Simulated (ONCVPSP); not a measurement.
# actinium ONCV: all-electron and pseudo phase curves

| Item | Value |
| --- | --- |
| Element | Ac (Z = 89) |
| Generator | ONCVPSP 4.0.1 |
| Type | optimised norm-conserving Vanderbilt (ONCV) |
| Functional | PBE |
| Relativity | scalar-relativistic |
| Frozen core | [Xe] 4f14 |
| Valence charge | 21 |
| Reference configuration | 5d10 6s2 6p6 6d1 7s2 |
| Partial waves | 6s+7s: rc 2.85 bohr, ncon 3, nbas 6, qcut 3.5 1/bohr, 2 projectors; 6p: rc 2.75 bohr, ncon 5, nbas 10, qcut 5.8 1/bohr, 2 projectors, debl 0.9 Ha; 5d+6d: rc 1.55 bohr, ncon 3, nbas 8, qcut 9.5 1/bohr, 2 projectors; f scattering state at 0.34 Ha: rc 2.40 bohr, ncon 5, nbas 9, qcut 5 1/bohr, 2 projectors, debl 2.7 Ha |
| Local potential | polynomial inside 1.30 bohr (lpopt 5, dvloc0 0 Ha) |
| Core correction | polynomial model core, fcfact 0.45 |

In the f channel the program set the typed energies aside and used 0.001, 2.701 Ha.

The phase is arctan(r·R′/R) of the radial function R(r), unwrapped; energies in Ha, scanned from -4 to 5 Ha. A pole is an energy at which the radial function vanishes at the test radius. The pseudo phase is shifted by a multiple of π to meet the all-electron one at the reference energy, and phase errors are pseudo minus all-electron; the curves can meet again beyond the range given. Levels narrower than the energy grid can be missing from the lists of poles.

**Question.** For each channel, where are the poles, and over which energies does the pseudopotential scatter like the atom?

**Answer.**

| channel | radius (bohr) | reference energy (Ha) | poles, all-electron | poles, pseudo | unbroken range about the reference energy with phases within 0.05 rad | phase error 1 Ha above the reference energy (rad) |
| --- | --- | --- | --- | --- | --- | --- |
| s | 2.90 | -0.14 | -1.42, 1.77 | -1.42, 1.63, 3.89 | below 2.0 | -0.006 |
| p | 2.80 | -0.74 | -0.45, 3.10 | -0.45, 3.08 | below 4.7 | +0.000 |
| d | 1.58 | -0.08 | -2.46 | -2.46 | the whole range | +0.000 |
| f | 2.44 | 0.00 | 0.30, 3.63 | 0.28, 2.46, 3.94 | below 0.6 | -0.230 |

Note: ghosts flagged at negative energy: s at -115.7 eV, p at -13.6 eV; GHOST(+) flagged for f at 68.1 eV. A true bound ghost makes a file unfit for plane-wave use.

Phases in the d channel:

```
E (Ha)  all-electron  pseudo
 -3.98         0.827   0.827
 -3.50        -0.161  -0.161
 -3.02        -1.261  -1.261
 -2.54        -1.544  -1.544
 -2.06        -1.667  -1.667
 -1.58        -1.748  -1.748
 -1.10        -1.819  -1.819
 -0.62        -1.895  -1.895
 -0.14        -1.993  -1.993
  0.34        -2.134  -2.134
  0.82        -2.370  -2.369
  1.30        -2.791  -2.790
  1.78        -3.401  -3.398
  2.26        -3.897  -3.893
  2.74        -4.177  -4.174
  3.22        -4.336  -4.333
  3.70        -4.435  -4.432
  4.18        -4.503  -4.499
  4.66        -4.552  -4.548
```

The ONCVPSP run behind this took 7.1 s (wall time) on one thread (processor not recorded).
